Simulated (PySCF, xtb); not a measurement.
B(H)2(Me)(OH2) (CH7BO), SMILES BC.O (of its parts, which are bonded in the computed structure), neutral, multiplicity 1.

GFN2-xTB (xtb) at its own geometry gives an orbital gap of 8.67 eV and a dipole moment of 4.78 D.

Geometry: PBE0-D3(BJ)/def2-TZVP.

Q: What does ωB97X/def2-TZVPD in PySCF give? (An estimate is asked for; the answer gives what the named calculation found.)

A: gap 11.29 eV (levels -10.28 and 1.01 eV), dipole 3.95 D.
